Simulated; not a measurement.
`[CH3][SbH][NH2]` + `N[SiH](F)S` → `[CH3][Sb]([NH2])[SH]` + `N[SiH2]F`  (redistribution)

Computed with an electronic-structure code on PBE0-D4/def2-TZVP structures; ΔE is electronic, products minus reactants. CBS: MP2 limit from def2 TZ/QZ plus the TZ coupled-cluster correction, frozen cores. Functionals use def2-TZVPP. B3LYP here is the variant with VWN-RPA as its local correlation; programs differ in this. Elements past krypton have def2 core potentials. For Sb outer-core shells are correlated without core-valence functions, which leaves a few kJ/mol of doubt a bond. Each species was taken in one conformer, which may not be the lowest.

| level | ΔE (kJ/mol) |
| --- | --- |
| r2SCAN-D4 | 4.8 |
| B3LYP-D4 | -1.2 |
| ωB97M-V | 5.8 |
| PBE | 2.5 |
| B3LYP | 0.2 |
| MP2/def2-QZVPP | -3.9 |
| HF/CBS(def2) | 2.3 |
| CCSD/CBS(def2) | -0.3 |

**Question.** What does CCSD(T)/CBS give? (Estimate.)

**Answer.** The calculation gave: -1.5 kJ/mol. The listed levels differ from it by 6.3, 0.3, 7.3, 4.0, 1.7, -2.4, 3.8, 1.2 kJ/mol.

Largest T1 diagnostic among the species: 0.013.

From PBE to PBE0 (25 % exact exchange), in def2-TZVPP and without D4, ΔE moves by +3.1 kJ/mol.

CCSD(T)/CBS has its own doubt, a few kJ/mol and more with outer-core shells, so smaller differences from it don't rank the levels.

Wall-clock times of runs on species here (7 to 10 atoms): PBE0-D4/def2-TZVPP single point (4 runs), 1.8 to 3.2 s each; CCSD(T)/def2-TZVPP single point (4 runs), 21 s to 2.2 min each. They ran on 2 to 4 threads of Arm Neoverse V1 or Arm Neoverse V2 (where recorded). Some hosts were shared, and the program was a development build.
